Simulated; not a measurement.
Species: Ar7+. Configuration: [He] 2s1 2p6 3s1 4f1 (not the ground configuration). Method: scalar-relativistic Kohn-Sham, SOGGA, spin-polarised, spherical densities, point nucleus; open shells are filled with parallel spins first; computed with a radial shooting solver on a logarithmic mesh with Libxc functionals.

Unscreened Slater integrals over Kohn-Sham orbitals (cm^-1). They are taken over the spin-up orbitals.

integral,value
"F0(4f,4f)",93333
"F2(4f,4f)",51598
"F4(4f,4f)",34281
"F6(4f,4f)",25295
"F0(4f,3s)",112950
"G3(4f,3s)",25057
"F0(4f,2p)",117010
"F2(4f,2p)",8128.6
"G2(4f,2p)",1005.8
"G4(4f,2p)",647.98
"F0(4f,2s)",117000
"G3(4f,2s)",952.51
"F0(3s,3s)",179140
"F0(3s,2p)",235260
"G1(3s,2p)",22215
"F0(3s,2s)",231740
"G0(3s,2s)",17619
"F0(2p,2p)",554440
"F2(2p,2p)",260050
"F0(2p,2s)",517460
"G1(2p,2s)",303420
"F0(2s,2s)",493170

Derived for the open shells (J is the average intra-shell exchange parameter used in DFT+U). 4f: F4/F2 = 0.664, F6/F2 = 0.490, J = (286 F2 + 195 F4 + 250 F6)/6435 = 4315 cm^-1.

Run time: the run behind this took 0.14 s (wall time) on one thread (processor not recorded).
